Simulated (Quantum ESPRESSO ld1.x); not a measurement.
Input (ld1.x (Quantum ESPRESSO 7.5)):

```
 &input
    zed=102.0,
    iswitch=1,
    rel=2,
    dft='PBE',
    config='[Rn] 5f14',
    rel_dist='average',
    lsmall=.true.,
    prefix='ld1',
    max_out_wfc=37,
    file_charge='ld1.rho',
 /
```

Command: `OMP_NUM_THREADS=1 ld1.x < ld1.in > ld1.out`

It prints (banner and zero overlaps left out):

```
     Program LD1 v.7.5 starts

     --------------------------- All-electron run ----------------------------

     dirac relativistic calculation

     atomic number is102.00
     dft =PBE   lsd =0 sic =0 latt =0  beta=0.20 tr2=1.0E-14
     Exchange-correlation= PBE
                           (   1   4   3   4   0   0   0)
     mesh =2155 r(mesh) = 100.18587 a.u. xmin = -8.00 dx = 0.00800
     1 Ry =  13.60569312 eV, c = 137.03599908

     n l j   nl                  e(Ry)          e(Ha)          e(eV)
     Spin orbit split results
     1 0 0.5 1S 1( 2.00)    -11025.8474     -5512.9237   -150014.2961
     2 0 0.5 2S 1( 2.00)     -2145.5039     -1072.7520    -29191.0679
     2 1 0.5 2P 1( 2.00)     -2073.7606     -1036.8803    -28214.9501
     2 1 1.5 2P 1( 4.00)     -1596.0267      -798.0134    -21715.0497
     3 0 0.5 3S 1( 2.00)      -559.1383      -279.5692     -7607.4642
     3 1 0.5 3P 1( 2.00)      -526.8786      -263.4393     -7168.5488
     3 1 1.5 3P 1( 4.00)      -413.8304      -206.9152     -5630.4497
     4 0 0.5 4S 1( 2.00)      -151.1781       -75.5890     -2056.8827
     4 1 0.5 4P 1( 2.00)      -136.2836       -68.1418     -1854.2325
     4 1 1.5 4P 1( 4.00)      -105.3217       -52.6608     -1432.9745
     3 2 1.5 3D 1( 4.00)      -365.6160      -182.8080     -4974.4597
     3 2 2.5 3D 1( 6.00)      -344.3044      -172.1522     -4684.5000
     5 0 0.5 5S 1( 2.00)       -35.7237       -17.8619      -486.0459
     5 1 0.5 5P 1( 2.00)       -29.5366       -14.7683      -401.8665
     5 1 1.5 5P 1( 4.00)       -21.3885       -10.6943      -291.0056
     4 2 1.5 4D 1( 4.00)       -82.5718       -41.2859     -1123.4466
     4 2 2.5 4D 1( 6.00)       -77.1569       -38.5784     -1049.7727
     6 0 0.5 6S 1( 2.00)        -5.7891        -2.8946       -78.7652
     5 2 1.5 5D 1( 4.00)       -12.5321        -6.2661      -170.5085
     5 2 2.5 5D 1( 6.00)       -11.3409        -5.6704      -154.3002
     4 3 2.5 4F 1( 6.00)       -47.1777       -23.5888      -641.8848
     4 3 3.5 4F 1( 8.00)       -45.6558       -22.8279      -621.1783
     6 1 0.5 6P 1( 2.00)        -3.9520        -1.9760       -53.7704
     6 1 1.5 6P 1( 4.00)        -2.7294        -1.3647       -37.1358
     5 3 2.5 5F 1( 6.00)        -1.6167        -0.8084       -21.9964
     5 3 3.5 5F 1( 8.00)        -1.4447        -0.7223       -19.6560
     Averaged results
     1 0     1S 1( 2.00)    -11025.8474     -5512.9237   -150014.2961
     2 0     2S 1( 2.00)     -2145.5039     -1072.7520    -29191.0679
     2 1     2P 1( 6.00)     -1755.2713      -877.6357    -23881.6832
     3 0     3S 1( 2.00)      -559.1383      -279.5692     -7607.4642
     3 1     3P 1( 6.00)      -451.5132      -225.7566     -6143.1494
     4 0     4S 1( 2.00)      -151.1781       -75.5890     -2056.8827
     4 1     4P 1( 6.00)      -115.6423       -57.8212     -1573.3938
     3 2     3D 1(10.00)      -352.8291      -176.4145     -4800.4839
     5 0     5S 1( 2.00)       -35.7237       -17.8619      -486.0459
     5 1     5P 1( 6.00)       -24.1046       -12.0523      -327.9593
     4 2     4D 1(10.00)       -79.3228       -39.6614     -1079.2423
     6 0     6S 1( 2.00)        -5.7891        -2.8946       -78.7652
     5 2     5D 1(10.00)       -11.8174        -5.9087      -160.7835
     4 3     4F 1(14.00)       -46.3080       -23.1540      -630.0525
     6 1     6P 1( 6.00)        -3.1370        -1.5685       -42.6806
     5 3     5F 1(14.00)        -1.5184        -0.7592       -20.6590

     final scf error:  4.8E-15 reached in  30 iterations

     Etot =  -73622.681579 Ry,  -36811.340789 Ha,-1001687.612455 eV

     Ekin =   97071.423611 Ry,   48535.711805 Ha, 1320724.000659 eV
     Encl = -196456.086087 Ry,  -98228.043044 Ha,-2672921.219447 eV
     Eh   =   26929.777804 Ry,   13464.888902 Ha,  366398.292676 eV
     Exc  =   -1167.796907 Ry,    -583.898453 Ha,  -15888.686341 eV

     normalization and overlap integrals

     s(1S/1S) =  1.000000  <r> =   0.0116  <r2> =    0.0002  r(max) =   0.0066
     s(2S/2S) =  1.000000  <r> =   0.0477  <r2> =    0.0028  r(max) =   0.0407
     s(2P/2P) =  1.000000  <r> =   0.0380  <r2> =    0.0019  r(max) =   0.0291
     s(2P/2P) =  1.000000  <r> =   0.0497  <r2> =    0.0030  r(max) =   0.0388
     s(3S/3S) =  1.000000  <r> =   0.1251  <r2> =    0.0181  r(max) =   0.1171
     s(3P/3P) =  1.000000  <r> =   0.1168  <r2> =    0.0161  r(max) =   0.1072
     s(3P/3P) =  1.000000  <r> =   0.1377  <r2> =    0.0221  r(max) =   0.1278
     s(4S/4S) =  1.000000  <r> =   0.2695  <r2> =    0.0822  r(max) =   0.2585
     s(4P/4P) =  1.000000  <r> =   0.2665  <r2> =    0.0810  r(max) =   0.2544
     s(4P/4P) =  1.000000  <r> =   0.3060  <r2> =    0.1064  r(max) =   0.2914
     s(3D/3D) =  1.000000  <r> =   0.1180  <r2> =    0.0164  r(max) =   0.0974
     s(3D/3D) =  1.000000  <r> =   0.1240  <r2> =    0.0179  r(max) =   0.1022
     s(5S/5S) =  1.000000  <r> =   0.5454  <r2> =    0.3329  r(max) =   0.5226
     s(5P/5P) =  1.000000  <r> =   0.5611  <r2> =    0.3539  r(max) =   0.5353
     s(5P/5P) =  1.000000  <r> =   0.6440  <r2> =    0.4658  r(max) =   0.6084
     s(4D/4D) =  1.000000  <r> =   0.2991  <r2> =    0.1031  r(max) =   0.2778
     s(4D/4D) =  1.000000  <r> =   0.3103  <r2> =    0.1107  r(max) =   0.2891
     s(6S/6S) =  1.000000  <r> =   1.2067  <r2> =    1.6297  r(max) =   1.0997
     s(5D/5D) =  1.000000  <r> =   0.7010  <r2> =    0.5584  r(max) =   0.6434
     s(5D/5D) =  1.000000  <r> =   0.7291  <r2> =    0.6042  r(max) =   0.6643
     s(4F/4F) =  1.000000  <r> =   0.2921  <r2> =    0.0990  r(max) =   0.2405
     s(4F/4F) =  1.000000  <r> =   0.2974  <r2> =    0.1025  r(max) =   0.2444
     s(6P/6P) =  1.000000  <r> =   1.3453  <r2> =    2.0404  r(max) =   1.1913
     s(6P/6P) =  1.000000  <r> =   1.6342  <r2> =    3.0174  r(max) =   1.4205
     s(5F/5F) =  1.000000  <r> =   1.0306  <r2> =    1.3092  r(max) =   0.7796
     s(5F/5F) =  1.000000  <r> =   1.0723  <r2> =    1.4292  r(max) =   0.7922

     ------------------------ End of All-electron run ------------------------
```

Run on one thread of a shared host, so times are rough (Intel(R) Xeon(R) Processor @ 2.60GHz): 0.85 s of CPU time, 0.88 s wall, 30 iterations on 2155 mesh points.
